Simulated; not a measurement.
Np2+, configuration [Xe] 4f14 5d10 5f5 6s1 6p6 7p1 (not the ground configuration). Method: scalar-relativistic Kohn-Sham, r2SCAN, spin-polarised, spherical densities, finite nucleus; open shells are filled with parallel spins first (spin-orbit coupling, left out, can overturn this in heavy ions); meta-GGA in the generalised Kohn-Sham scheme; Fermi nuclear charge, rms radius 5.7436 fm; computed with a radial shooting solver on a logarithmic mesh with Libxc functionals.

Radial electron density D(r) = 4 pi r^2 rho(r):

```
   r/bohr * D(r) (the largest magnitude, 178, reaches the edge; | marks zero)
 0.001408 |          *
 0.001954 |               *
 0.002691 |                      *
 0.003706 |                             *
 0.005104 |                                    *
 0.007029 |                                        *
 0.009679 |                                        *
  0.01344 |                                     *
   0.0185 |                                    *
  0.02548 |                                           *
  0.03509 |                                                     *
  0.04833 |                                                      *
  0.06655 |                                             *
  0.09239 |                                                *
   0.1272 |                                                     *
   0.1752 |                                    *
   0.2413 |                                   *
   0.3323 |                                   *
   0.4576 |                 *
   0.6302 |            *
   0.8748 |        *
    1.205 |    *
    1.659 |  *
    2.285 |*
    3.146 *
    4.333 *
    6.015 *
    8.283 *
    11.41 *
```

D(r) has 4 maxima, at r = 0.00838, 0.0415, 0.117, 0.288 bohr, and minima at 0.0169, 0.0738, 0.206 bohr, inside which lie 1.83, 10.86, 30.15 electrons.

The run behind this needed 0.29 s of wall time on one thread of Intel Xeon Platinum 8375C. The host was shared with other jobs, which can slow a run.
